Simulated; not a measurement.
Two isomers of C3H7ClSi: A = `[SiH3][C@H]1C[C@@H]1Cl`, B = `C[Si]1(Cl)CC1`.

Program: an electronic-structure code. Geometries: PBE0-D4/def2-TZVP. ΔE: electronic, gas phase. CBS: MP2 limit from def2 TZ/QZ plus the TZ coupled-cluster correction, frozen cores. DFT in def2-TZVPP. B3LYP here is the variant with VWN-RPA as its local correlation; programs differ in this.

A:

Z-matrix (Å, degrees):
```
Si
C 1 1.859
H 1 1.487 2 110.8
H 1 1.487 2 111.1 3 121.1
H 1 1.489 2 108.1 3 -119.2
C 2 1.515 1 121.2 3 83.3
C 2 1.497 1 119.9 3 153.0
H 2 1.086 1 116.3 3 -63.1
H 6 1.082 2 117.1 1 -144.3
H 6 1.084 2 119.1 1 1.3
Cl 7 1.753 2 119.2 1 140.1
H 7 1.083 2 119.3 1 -1.3
```

B:

```xyz
12

C    -0.274   -1.263   -1.368
Si   -0.447    0.247   -0.311
Cl   -1.933    1.481   -1.002
C     0.948    1.022    0.579
C    -0.095    0.270    1.482
H    -0.027   -0.991   -2.396
H    -1.202   -1.839   -1.377
H     0.525   -1.893   -0.972
H     1.941    0.584    0.536
H     0.978    2.100    0.705
H     0.267   -0.623    1.983
H    -0.680    0.904    2.141
```

Problem. Which is lower in electronic energy at CCSD(T)/CBS, and by how much? (An estimate is asked.)

Solution. The program gave: B, by 45.0 kcal/mol.

Problem. Give E(B) − E(A) in kcal/mol with CCSD/def2-TZVPP, PBE-D4, MP2/def2-TZVPP, HF/def2-TZVPP, B3LYP, PBE0-D4, ωB97M-V. (Estimate.)

Solution. Computed: CCSD/def2-TZVPP -43.6, PBE-D4 -44.6, MP2/def2-TZVPP -44.9, HF/def2-TZVPP -41.5, B3LYP -44.3, PBE0-D4 -44.9, ωB97M-V -45.5. None reverses the order clearly.

Largest T1 diagnostic: 0.010.

In def2-TZVPP, CCSD(T) changes the Hartree–Fock value by −2.2 kcal/mol (the triples alone add −0.1 kcal/mol) and MP2 changes it by −3.4 kcal/mol.

Wall-clock times of runs on species here (12 atoms): PBE-D4/def2-TZVPP single point (2 runs), 2.1 to 2.4 s each; PBE0-D4/def2-TZVPP single point (2 runs), 2.6 to 3 s each; wB97M-V/def2-TZVPP single point (2 runs), 8 to 11 s each; PBE0-D4/def2-TZVP relaxation (2 runs), 16 to 18 s each; CCSD(T)/def2-TZVPP single point (2 runs), 1.7 to 2.6 min each. They ran on 4 threads of Arm Neoverse V2 or Intel Xeon Platinum 8488C. The hosts were shared with other jobs. The program was a development build.
